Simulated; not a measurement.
Results of a calculation; reference values are marked as such.
Hg70+, 10 electrons, occupied as [He] 2s2 2p5 3d1 (not the ground configuration).

Level of theory: Dirac Kohn-Sham, XLYP, spin-unpolarised, spherical densities, point nucleus; open shells are shared between the two j in proportion to 2j + 1 (a radial shooting solver on a logarithmic mesh with Libxc functionals).

Energy parts (hartree):
total: -12771.3116
kinetic: 15333.7728
electron-nucleus: -28785.5524
Hartree: 825.8408
exchange-correlation: -145.3727

Orbitals (lengths in bohr, moments of r in powers of bohr):
| orbital | occ. | eigenvalue (hartree) | <r^2> | small-component weight |
|---|---|---|---|---|
| 1s1/2 | 2 | -3307.311 | 0.0003793 | 9.28e-02 |
| 2s1/2 | 2 | -774.6336 | 0.005509 | 2.21e-02 |
| 2p1/2 | 1.66667 | -757.6489 | 0.003864 | 2.20e-02 |
| 2p3/2 | 3.33333 | -682.5926 | 0.004955 | 1.97e-02 |
| 3s1/2 | 0 | -321.5696 | 0.03052 | 8.93e-03 |
| 3p1/2 | 0 | -315.6615 | 0.02699 | 8.85e-03 |
| 3p3/2 | 0 | -294.8390 | 0.03127 | 8.22e-03 |
| 3d3/2 | 0.4 | -287.8810 | 0.02243 | 8.01e-03 |
| 3d5/2 | 0.6 | -282.8722 | 0.02357 | 7.85e-03 |
| 4d3/2 | 0 | -161.1555 | 0.09483 | 4.31e-03 |
| 4d5/2 | 0 | -159.0994 | 0.09787 | 4.24e-03 |
| 4f5/2 | 0 | -157.0587 | 0.07060 | 4.19e-03 |
| 4f7/2 | 0 | -156.1586 | 0.07189 | 4.16e-03 |

The highest occupied level is 3d5/2 at -7697.3 eV. The configuration is held as typed, so some empty levels lie below it. The density falls to 0.001 e/bohr^3 at r = 0.45 bohr.

Cost: the run behind this took 0.08 s of wall time on one thread (processor not recorded).
